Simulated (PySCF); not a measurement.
Isomers of C5H16NPSi, mass 149.079 u with the commonest isotopes. Theory: PBE0/pcSseg-1 in PySCF (dipole) on a GFN2-xTB geometry, gas phase. One conformer each, none proved a minimum here; rigid rotors.

Question: Order these by dipole moment, smallest first.
A. `[CH3:1][N:2]([SiH2:3][PH2:4])[C:5]([CH3:6])([CH3:7])[CH3:8]` with C1–N2–Si3–P4 -2°, N2–Si3–P4–H -173° and -80°
B. `[CH3:1][C:2]([CH3:3])([CH2:4][NH2:5])[CH2:6][SiH2:7][PH2:8]` with C1–C2–C4–N5 60°, C2–C4–N5–H -61° and 59°, C1–C2–C6–Si7 -174°, C2–C6–Si7–P8 -174°, C6–Si7–P8–H -171° and -79°
C. `[CH3:1][CH2:2][CH2:3][P:4]([CH3:5])([CH3:6])=[N:7][SiH3:8]` with C1–C2–C3–P4 170°, C2–C3–P4–C5 69°

Answer: A (1.62 D), B (2.22 D), C (4.25 D).

Question: Order these by rotational constant C, smallest first.
A. `[CH3:1][CH2:2][CH2:3][P:4]([CH3:5])([CH3:6])=[N:7][SiH3:8]` with C1–C2–C3–P4 170°, C2–C3–P4–C5 69°
B. `[CH3:1][C:2]([CH3:3])([CH2:4][NH2:5])[CH2:6][SiH2:7][PH2:8]` with C1–C2–C4–N5 60°, C2–C4–N5–H -61° and 59°, C1–C2–C6–Si7 -174°, C2–C6–Si7–P8 -174°, C6–Si7–P8–H -171° and -79°
C. `[CH3:1][N:2]([SiH2:3][PH2:4])[C:5]([CH3:6])([CH3:7])[CH3:8]` with C1–N2–Si3–P4 -2°, N2–Si3–P4–H -173° and -80°

Answer: B (565.7 MHz), C (705.8 MHz), A (737.7 MHz).

Question: Order these by rotational constant A, largest first.
A. `[CH3:1][N:2]([SiH2:3][PH2:4])[C:5]([CH3:6])([CH3:7])[CH3:8]` with C1–N2–Si3–P4 -2°, N2–Si3–P4–H -173° and -80°
B. `[CH3:1][CH2:2][CH2:3][P:4]([CH3:5])([CH3:6])=[N:7][SiH3:8]` with C1–C2–C3–P4 170°, C2–C3–P4–C5 69°
C. `[CH3:1][C:2]([CH3:3])([CH2:4][NH2:5])[CH2:6][SiH2:7][PH2:8]` with C1–C2–C4–N5 60°, C2–C4–N5–H -61° and 59°, C1–C2–C6–Si7 -174°, C2–C6–Si7–P8 -174°, C6–Si7–P8–H -171° and -79°

Answer: C (2706 MHz), A (2609 MHz), B (1463 MHz).

```json
{"SMILES": "CN([SiH2]P)C(C)(C)C", "point group": "C1", "Ia (u·Å²)": "193.70", "Ib (u·Å²)": "645.40", "Ic (u·Å²)": "716.07", "κ": "-0.92", "μa (D)": "1.52", "μb (D)": "0.04", "μc (D)": "0.58"}
{"SMILES": "CC(C)(CN)C[SiH2]P", "point group": "C1", "Ia (u·Å²)": "186.73", "Ib (u·Å²)": "862.15", "Ic (u·Å²)": "893.32", "κ": "-0.98", "μa (D)": "0.88", "μb (D)": "1.43", "μc (D)": "1.45"}
{"SMILES": "CCCP(C)(C)=N[SiH3]", "point group": "C1", "Ia (u·Å²)": "345.43", "Ib (u·Å²)": "506.07", "Ic (u·Å²)": "685.06", "κ": "-0.28", "μa (D)": "2.68", "μb (D)": "2.90", "μc (D)": "1.57"}
```

Run times: 3 timed runs behind this (PBE0/pcSseg-1 NMR shielding; inputs of 24 atoms) took 56 to 64 s of wall time each, on one thread of Arm Neoverse V1 or Arm Neoverse V2. The hosts were shared with other jobs.
